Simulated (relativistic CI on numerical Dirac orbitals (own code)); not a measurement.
Method of calculation: Dirac-Coulomb-Breit CI, KLI orbitals optimised for each configuration, model QED (radiative potential, 1s self-energy scaled to tabulated hydrogen-like ionisation energies up to Z = 110 and extrapolated), unscaled Slater integrals (own radial code, finite nucleus).

Configurations in the expansion (outside the closed core 1s2): 2s²2p⁶, 2s²2p⁵3s, 2s²2p⁵3p, 2s²2p⁵3d, 2s2p⁶3s, 2s²2p⁵4s, 2s²2p⁴3s², 2s²2p⁵4p, 2s²2p⁵4d, 2s²2p⁵4f, 2s2p⁶3p, 2s²2p⁴3s3p, 2s2p⁶3d, 2s²2p⁵5s, 2s²2p⁴3s3d, 2s²2p⁵5p, 2s²2p⁴3p², 2s²2p⁵5d, 2s²2p⁵5f, 2s²2p⁵5g, 2s²2p⁴3p3d, 2s²2p⁴3d², 2s2p⁵3s², 2s2p⁶4s, 2s2p⁵3s3p, 2s2p⁶4p, 2s2p⁶4d, 2s2p⁵3s3d, 2s2p⁶4f, 2s2p⁵3p², 2s2p⁵3p3d, 2s2p⁶5s, 2s2p⁶5p, 2s2p⁶5d, 2s2p⁶5f, 2s2p⁶5g. Levels of other configurations are missing.

At this charge energies of transitions that change n are usually good to better than 1 %, and those within a shell (Δn = 0) to a few per cent.

Outline of the computed level scheme of Og CIX. Lowest level of each configuration: 2s²2p⁶ ¹S0 at 0.0 eV; 2s²2p⁵3s ³P°2 at 19678.4 eV; 2s²2p⁵3p ³D2 at 19946.2 eV; 2s²2p⁵3d ³P°0 at 24486.2 eV; 2s²2p⁵4s ³P°2 at 30978.9 eV; 2s²2p⁵4p ³D2 at 31084.1 eV; 2s²2p⁵4d ³P°0 at 32919.5 eV; 2s²2p⁵4f ³G4 at 33284.0 eV.

Some strong electric-dipole decays among the lowest 45 levels: 2s²2p⁵3d ¹P°1 → 2s²2p⁶ ¹S0 (1.9e+16 s⁻¹); 2s²2p⁵4d ¹P°1 → 2s²2p⁶ ¹S0 (6.7e+15 s⁻¹); 2s²2p⁵4f ³G4 → 2s²2p⁵3d ³F°3 (2.0e+15 s⁻¹); 2s²2p⁵4f ³G5 → 2s²2p⁵3d ³F°4 (2.0e+15 s⁻¹); 2s²2p⁵3s ¹P°1 → 2s²2p⁶ ¹S0 (1.9e+15 s⁻¹); 2s²2p⁵4f ³F4 → 2s²2p⁵3d ³D°3 (1.7e+15 s⁻¹); 2s²2p⁵3d ³P°1 → 2s²2p⁶ ¹S0 (1.6e+15 s⁻¹); 2s²2p⁵4f ¹F3 → 2s²2p⁵3d ¹D°2 (1.6e+15 s⁻¹).

LS names give the leading component of a level, which can be under half, so a name can repeat, a term be missing and a line seem to break the LS rules.

The calculation behind this took 5.7 s (wall time) on one thread (processor not recorded).
